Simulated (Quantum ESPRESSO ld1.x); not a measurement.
ld1.x (Quantum ESPRESSO 7.5) input

```
 &input
    zed=84.0,
    iswitch=1,
    rel=2,
    dft='BLYP',
    config='[Kr] 4d10 4f5',
    rel_dist='average',
    verbosity='high',
    lsmall=.true.,
    prefix='ld1',
    max_out_wfc=37,
    file_charge='ld1.rho',
 /
```

Command: `OMP_NUM_THREADS=1 ld1.x < ld1.in > ld1.out`

It prints, in part:

```
     Program LD1 v.7.5 starts

     --------------------------- All-electron run ----------------------------

     dirac relativistic calculation

     atomic number is 84.00
     dft =BLYP   lsd =0 sic =0 latt =0  beta=0.20 tr2=1.0E-14
     Exchange-correlation= BLYP
                           (   1   3   1   3   0   0   0)
     mesh =2131 r(mesh) = 100.40211 a.u. xmin = -8.00 dx = 0.00800
     1 Ry =  13.60569312 eV, c = 137.03599908

     n l j   nl                  e(Ry)          e(Ha)          e(eV)
     Spin orbit split results
     1 0 0.5 1S 1( 2.00)   -6933.138306087   -3466.569153044 -94330.1521719
     2 0 0.5 2S 1( 2.00)   -1322.742136506    -661.371068253 -17996.8235901
     2 1 0.5 2P 1( 2.00)   -1274.724337265    -637.362168632 -17343.5081492
     2 1 1.5 2P 1( 4.00)   -1094.085194924    -547.042597462 -14885.7874125
     3 0 0.5 3S 1( 2.00)    -387.371633751    -193.685816875  -5270.4595734
     3 1 0.5 3P 1( 2.00)    -365.819267923    -182.909633961  -4977.2246978
     3 1 1.5 3P 1( 4.00)    -324.926566250    -162.463283125  -4420.8511479
     4 0 0.5 4S 1( 2.00)    -150.863692947     -75.431846474  -2052.6051096
     4 1 0.5 4P 1( 2.00)    -141.398478360     -70.699239180  -1923.8243046
     4 1 1.5 4P 1( 4.00)    -129.952897602     -64.976448801  -1768.0992452
     3 2 1.5 3D 1( 4.00)    -289.965585753    -144.982792877  -3945.1827760
     3 2 2.5 3D 1( 6.00)    -281.330079298    -140.665039649  -3827.6907252
     4 2 1.5 4D 1( 4.00)    -114.698111530     -57.349055765  -1560.5473073
     4 2 2.5 4D 1( 6.00)    -112.411022167     -56.205511083  -1529.4298712
     4 3 2.5 4F 1( 2.14)     -93.234530338     -46.617265169  -1268.5204082
     4 3 3.5 4F 1( 2.86)     -92.610318985     -46.305159493  -1260.0275801
     Averaged results
     1 0     1S 1( 2.00)   -6933.138306087   -3466.569153044 -94330.1521719
     2 0     2S 1( 2.00)   -1322.742136506    -661.371068253 -17996.8235901
     2 1     2P 1( 6.00)   -1154.298242371    -577.149121185 -15705.0276581
     3 0     3S 1( 2.00)    -387.371633751    -193.685816875  -5270.4595734
     3 1     3P 1( 6.00)    -338.557466808    -169.278733404  -4606.3089979
     4 0     4S 1( 2.00)    -150.863692947     -75.431846474  -2052.6051096
     4 1     4P 1( 6.00)    -133.768091188     -66.884045594  -1820.0075983
     3 2     3D 1(10.00)    -284.784281880    -142.392140940  -3874.6875455
     4 2     4D 1(10.00)    -113.325857912     -56.662928956  -1541.8768456
     4 3     4F 1( 5.00)     -92.877838136     -46.438919068  -1263.6673636

     final scf error:  1.3E-15 reached in  35 iterations

     Etot =  -43355.815818 Ry,  -21677.907909 Ha, -589885.925121 eV

     Ekin =   51149.693549 Ry,   25574.846775 Ha,  695927.033769 eV
     Encl = -105567.320613 Ry,  -52783.660306 Ha,-1436316.568076 eV
     Eh   =   11781.399108 Ry,    5890.699554 Ha,  160294.100828 eV
     Exc  =    -719.587863 Ry,    -359.793932 Ha,   -9790.491641 eV
```

Run on one thread of a shared host, so times are rough (Intel(R) Xeon(R) Processor @ 2.60GHz): 0.72 s of CPU time, 1.3 s wall, 35 iterations on 2131 mesh points.
